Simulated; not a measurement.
Program: an electronic-structure code.

Input:

```yaml
crystal:
  periodic: [false, false, false]
  atoms:
    - { symbol: "N", position_ang: [0.133493, 1.663673, 1.358372] }
    - { symbol: C, position_ang: [-0.54066, 0.840193, 0.358222] }
    - { symbol: Si, position_ang: [0.484261, -0.790534, 0.069205] }
    - { symbol: B, position_ang: [-0.12141, -1.835035, -1.569557] }
    - { symbol: F, position_ang: [-0.625813, -1.127253, -2.644337] }
    - { symbol: H, position_ang: [1.077205, 1.965181, 1.121724] }
    - { symbol: H, position_ang: [-0.425508, 2.397651, 1.791593] }
    - { symbol: H, position_ang: [-1.53074, 0.542519, 0.748751] }
    - { symbol: H, position_ang: [-0.722792, 1.320281, -0.632323] }
    - { symbol: H, position_ang: [1.923949, -0.349688, -0.182226] }
    - { symbol: H, position_ang: [0.503018, -1.648499, 1.318063] }
    - { symbol: H, position_ang: [-0.077903, -3.033789, -1.703387] }
basis:
  gaussian: { orbitals: "6-31G" }
hamiltonian:
  xc: pbe
  dispersion: d4
md:
  timestep: 0.25
  n_steps: 25
  ensemble: nve
  temperature: 100000.0
  initial_velocities: maxwell_boltzmann
  seed: 382635
scf:
  lower_state_search: "off"
```

Command:

```bash
$ dft run input.yaml --threads 1 --pin off --max-ram 2048MiB --backend cpu --events-out ev --progress --plain --runs-dir out
```

What happens when this is run, and what is wrong with the input?

The starting temperature is far beyond what bonds survive. The program accepted the input, but its numbers aren't properties of this system. The run went to its last step.

```
md step     0: t =     0.00 fs  T = 100000.0 K  F+E_penalty+E_count = -13898.44637823 eV  E_kin = 129.259999 eV  conserved = -13769.18637930 eV  (16 SCF iters)
[... lines left out ...]
Total energy: -13870.19930105 eV, -509.7204227547 hartree
Atom 0 at     0.054401     1.585389     1.360384 Å, force    -4.540814     1.333422    -3.036909 eV/Å
Atom 1 at    -0.343675     1.744512    -0.006906 Å, force     4.744817    -0.306229     3.493493 eV/Å
Atom 2 at     0.635542    -1.386075     0.058883 Å, force     6.923877    -5.480461    22.205371 eV/Å
Atom 3 at     0.275599    -1.150392    -1.323232 Å, force   -10.247533     3.184157   -24.745911 eV/Å
Atom 4 at    -1.074367    -1.131096    -2.595443 Å, force     4.042937     0.378094     3.551497 eV/Å
Atom 5 at    -0.088883     3.008041     2.723899 Å, force    -0.145865    -1.077606    -1.164479 eV/Å
Atom 6 at    -1.991456     1.294464     1.752079 Å, force     1.746482    -0.019381     1.229280 eV/Å
Atom 7 at    -1.609654     1.552402    -0.058755 Å, force    -2.537071    -0.722034     3.024316 eV/Å
Atom 8 at    -1.337697     1.712018    -0.726576 Å, force     0.847109     0.742871    -3.573413 eV/Å
Atom 9 at     2.276935    -2.176532     0.549410 Å, force    -2.140052     1.265374    -0.683829 eV/Å
Atom 10 at    -1.569704    -2.411534     0.613644 Å, force     1.736460     0.668680    -0.548431 eV/Å
Atom 11 at     3.801085    -2.149747    -1.344298 Å, force    -0.430347     0.033112     0.249014 eV/Å
Dipole moment:    -0.416742     0.477984     0.309435 e Å
```

Run time: the PBE-D4/6-31G dynamics run behind this (12 atoms in its input) needed 70 s on one thread of Arm Neoverse V1, with a peak memory of 0.1 GiB. The host was shared, so the time is rough. The program was a development build.
